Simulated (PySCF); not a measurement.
Ranking problems on computed properties.

Each SMILES stands for a single optimised conformer of the isolated species, non-relativistic unless stated; the electronic structure was computed with PySCF and density fitting.

Dipoles, sizes and rotational constants follow the conformer. The torsions of the flexible species, by atom-mapped SMILES:
- `[PH2:1][BH:2][PH2:3]`: H–P1–B2–P3 30°, H–P1–B2–P3 133°, H–P3–B2–P1 133°, H–P3–B2–P1 30°
- `[CH3:1][CH2:2][CH2:3][GeH2:4][GeH3:5]`: C1–C2–C3–Ge4 180°, C2–C3–Ge4–Ge5 -60°
- `[CH3:1][NH:2][SiH2:3][F:4]`: C1–N2–Si3–F4 180°
- `[CH3:1][C:2]([F:3])([F:4])[O:5][C@@:6]1([C:7]#[N:8])[CH2:9][S:10]1`: C1–C2–O5–C6 164°, C2–O5–C6–C7 -88°
- `[CH3:1][CH2:2][O:3][BH2-:4][PH3+:5]`: C1–C2–O3–B4 178°, C2–O3–B4–P5 -176°

The conformers of `CC(C)[C@@H]1C=CC[SiH2]1` aren't listed.

**Question.** Rank by vertical ionisation energy, highest first (ΔSCF CAM-B3LYP/def2-SVPD at PBE0-D3(BJ)/def2-SVP geometries).
A. `CC[CH2][GeH2][GeH3]` (C3H12Ge2)
B. `CN[SiH2]F` (CH6FNSi)
C. `C=CC#C/C=[C](\C)[GeH3]` (C7H10Ge)
D. `PBP` (BH5P2)

**Answer.** A (9.75 eV), D (9.42 eV), B (9.31 eV), C (8.09 eV).

**Question.** By how much do the two ends of that ranking differ?

**Answer.** By 1.66 eV, between `CC[CH2][GeH2][GeH3]` and `C=CC#C/C=[C](\C)[GeH3]`.

**Question.** Rank by HOMO–LUMO gap, lowest first (CAM-B3LYP/def2-SVPD at PBE0-D3(BJ)/def2-SVP geometries).
A. `C=CC#C/C=[C](\C)[GeH3]` (C7H10Ge)
B. `CC([C@H]1[SiH2]CC=C1)C` (C7H14Si)
C. `PBP` (BH5P2)
D. `CC[CH2][GeH2][GeH3]` (C3H12Ge2)
E. `[CH3][Be][SiH3]` (CH6BeSi)

**Answer.** A (6.99 eV), C (7.90 eV), E (9.04 eV), B (9.59 eV), D (9.91 eV).

**Question.** Give the two extremes of that set in kcal/mol.

**Answer.** `C=CC#C/C=[C](\C)[GeH3]`: 161 kcal/mol; `CC[CH2][GeH2][GeH3]`: 229 kcal/mol.

**Question.** Rank by lowest triplet excitation (Tamm–Dancoff), highest first (TDA CAM-B3LYP/def2-SVPD at PBE0-D3(BJ)/def2-SVP geometries).
A. `CC[CH2][GeH2][GeH3]` (C3H12Ge2)
B. `[CH3][Be][SiH3]` (CH6BeSi)
C. `C=CC#C/C=[C](\C)[GeH3]` (C7H10Ge)
D. `c1ncsn1` (C2H2N2S)
E. `CC(C)[C@@H]1C=CC[SiH2]1` (C7H14Si)
F. `PBP` (BH5P2)
G. `CN[SiH2]F` (CH6FNSi)

**Answer.** A (6.41 eV), G (5.63 eV), B (4.61 eV), E (4.29 eV), D (4.15 eV), F (3.82 eV), C (2.69 eV).

**Question.** Rank by HOMO energy, lowest first (CAM-B3LYP/def2-SVPD at PBE0-D3(BJ)/def2-SVP geometries).
A. `C=CC#C/C=[C](\C)[GeH3]` (C7H10Ge)
B. `CC(F)(F)O[C@@]1(C#N)CS1` (C5H5F2NOS)
C. `CN[SiH2]F` (CH6FNSi)
D. `PBP` (BH5P2)
E. `c1ncsn1` (C2H2N2S)

**Answer.** E (-9.57 eV), B (-9.01 eV), D (-8.56 eV), C (-8.38 eV), A (-7.55 eV).

**Question.** By how much do the two ends of that ranking differ?

**Answer.** By 2.02 eV, between `C=CC#C/C=[C](\C)[GeH3]` and `c1ncsn1`.

**Question.** Rank by lowest singlet excitation, lowest first (TDDFT CAM-B3LYP/def2-SVPD at PBE0-D3(BJ)/def2-SVP geometries).
A. `C/[C]([GeH3])=C\C#CC=C` (C7H10Ge)
B. `CC(F)(F)O[C@@]1(C#N)CS1` (C5H5F2NOS)
C. `[CH3][Be][SiH3]` (CH6BeSi)
D. `c1nscn1` (C2H2N2S)
E. `CN[SiH2]F` (CH6FNSi)
F. `PBP` (BH5P2)
G. `[CH2]([GeH2][GeH3])CC` (C3H12Ge2)

**Answer.** A (4.52 eV), B (4.65 eV), F (4.91 eV), D (5.30 eV), C (5.46 eV), E (5.82 eV), G (7.12 eV).

**Question.** By how much do the two ends of that ranking differ?

**Answer.** By 2.60 eV, between `CC[CH2][GeH2][GeH3]` and `C=CC#C/C=[C](\C)[GeH3]`.

**Question.** Rank by smallest rotational constant, highest first (PBE0-D3(BJ)/def2-SVP).
A. `CC(F)(F)O[C@@]1(C#N)CS1`
B. `n1cnsc1`
C. `CN[SiH2]F`
D. `CCO[BH2-][PH3+]`

**Answer.** B (3.548 GHz), C (2.741 GHz), D (1.300 GHz), A (0.739 GHz).

**Question.** By how much do the two ends of that ranking differ?

**Answer.** By 2.809 GHz, between `c1ncsn1` and `CC(F)(F)O[C@@]1(C#N)CS1`.

Wall times: PBE0-D3(BJ)/def2-SVP geometry optimisation (4 runs, 7 to 15 atoms), 11 s to 2.2 min each; TDDFT CAM-B3LYP/def2-SVPD (8 runs, 7 to 22 atoms), 4.3 s to 4.9 min each. They ran on one thread of various AMD EPYC, Arm Neoverse and Intel Xeon processors (where recorded). This isn't a like-for-like benchmark. Some hosts were shared with other jobs, which can slow a run.
